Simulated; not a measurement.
Single points on trans-[CoCl2(en)2]+ (C4H16Cl2CoN4⁺).

```yaml
crystal:
  periodic: [false, false, false]
  atoms:
    - {symbol: Co, position_ang: [0.001069, -0.001073, 0.000005]}
    - {symbol: Cl, position_ang: [0.002043, 0.003327, 2.255914]}
    - {symbol: Cl, position_ang: [0.000232, -0.005610, -2.255910]}
    - {symbol: N, position_ang: [2.157476, 0.156850, -0.023567]}
    - {symbol: C, position_ang: [2.498059, 1.550608, -0.373652]}
    - {symbol: C, position_ang: [1.559257, 2.493608, 0.360983]}
    - {symbol: N, position_ang: [0.163751, 2.155121, 0.016159]}
    - {symbol: H, position_ang: [2.504004, -0.075506, 0.911835]}
    - {symbol: H, position_ang: [2.593142, -0.492040, -0.682869]}
    - {symbol: H, position_ang: [3.546520, 1.794005, -0.132853]}
    - {symbol: H, position_ang: [2.369526, 1.658627, -1.462553]}
    - {symbol: H, position_ang: [1.670360, 2.368233, 1.449941]}
    - {symbol: H, position_ang: [1.804355, 3.540783, 0.116294]}
    - {symbol: H, position_ang: [-0.071060, 2.499703, -0.919313]}
    - {symbol: H, position_ang: [-0.482283, 2.592913, 0.676809]}
    - {symbol: N, position_ang: [-2.155672, -0.155972, -0.019328]}
    - {symbol: C, position_ang: [-2.498668, -1.550794, -0.362468]}
    - {symbol: C, position_ang: [-1.560235, -2.491832, 0.375148]}
    - {symbol: N, position_ang: [-0.164703, -2.156854, 0.026723]}
    - {symbol: H, position_ang: [-2.500896, 0.081584, 0.915213]}
    - {symbol: H, position_ang: [-2.590064, 0.490584, -0.681709]}
    - {symbol: H, position_ang: [-3.547108, -1.791707, -0.119045]}
    - {symbol: H, position_ang: [-2.371982, -1.664086, -1.451049]}
    - {symbol: H, position_ang: [-1.669501, -2.361169, 1.463670]}
    - {symbol: H, position_ang: [-1.807049, -3.539788, 0.135633]}
    - {symbol: H, position_ang: [0.067860, -2.505695, -0.907767]}
    - {symbol: H, position_ang: [0.481567, -2.593833, 0.687728]}
basis:
  gaussian: {orbitals: def2-TZVP, fitting: {mean_field: def2-universal-jkfit}, initial_orbitals: start.molden}
total_charge: 1
magnetization: {spin_polarized: true, initial_magnetization: 4}
hamiltonian: {xc: r2scan, dispersion: d4}
scf: {omitted_lower_state_checks: [starts]}
output: {orbitals: {seedname: orbitals}}
```

The file start.molden holds the orbitals of an earlier run on this structure, at another level or in another basis.

```sh
$ dft run in.yaml --threads 2 --pin off --events-out ev --progress --plain --max-ram 22528MiB --backend cuda --devices 0, --max-vram 18GiB
```

Output, abridged:

```
Functional definition: r2SCAN
1416 factors; integrals over basis functions are off by at most 4.0e-1 eV
mean field evaluation 1: about -73037.6137 eV, gradient 8.2e0 eV
mean field evaluation 2: about -73037.7924 eV, gradient 5.5e-1 eV
mean field evaluation 4: about -73037.8081 eV, gradient 2.0e-1 eV
mean field evaluation 8: about -73037.8082 eV, gradient 1.9e-5 eV
mean field -73037.80819438 eV, -2684.0899443390 hartree, gradient 6.5e-6 eV, S^2 6.009237; 0 other end points of the search recorded, 0 dependent functions left out
reference -73037.80821304 eV, -2684.0899450246 hartree; 66, 62 occupied and 397, 401 virtual orbitals, 1416 factors
Total energy: -73038.05771683 eV, -2684.0991141199 hartree
Checks for a lower state left out: starts
```

Run time 6 s (2 threads of AMD EPYC 7R13 on a shared host and a share (18 GiB) of an NVIDIA H100 80GB HBM3), peak host memory 1.3 GiB.

First input, but with `hamiltonian: {xc: {name: B97M-V}}` (abridged; 8 s):

```
Functional definition: B97M-V
mean field -73029.93559468 eV, -2683.8006316362 hartree, gradient 1.1e-5 eV, S^2 6.008408
Total energy: -73029.93567744 eV, -2683.8006346777 hartree
Checks for a lower state left out: starts
```

First input, but with `hamiltonian: {xc: {name: r2SCANh}, dispersion: d4}` (abridged; 8 s):

```
Functional definition: r2SCANh
mean field -73036.59561874 eV, -2684.0453830062 hartree, gradient 8.8e-6 eV, S^2 6.011089
Total energy: -73036.86007427 eV, -2684.0551015678 hartree
Checks for a lower state left out: starts
```

The first input with `gaussian: {orbitals: def2-TZVP, initial_orbitals: start.molden}`, `correlation: {method: mp2}` and without the key `hamiltonian` (abridged; 6 s):

```
Functional definition: HF
mean field -72902.29084685 eV, -2679.1097736741 hartree, gradient 1.9e-6 eV, S^2 6.016270
23 core orbitals not correlated: weight in the atoms' cores, before any rotation towards them, 1.000 or more for the frozen orbitals, at most 0.000 for the correlated occupied ones
second order -64.73750379 eV of doubles, -0.00000000 eV of singles
Total energy: -72967.02835064 eV, -2681.4888330577 hartree
Checks for a lower state left out: starts
```

Geometry: r2SCAN-D4/def2-SVP.

Correlated methods freeze 23 core orbitals; core or outer-core shells of Co are correlated, in sets that lack core-valence functions. Single mean-field runs in def2-TZVP are fitted with def2-universal-jkfit. The name describes the singlet; other states may take another shape. At PBE0-D4/def2-TZVP a singlet of charge 1 lies 0.96 eV below the quintet, each at its own geometry.
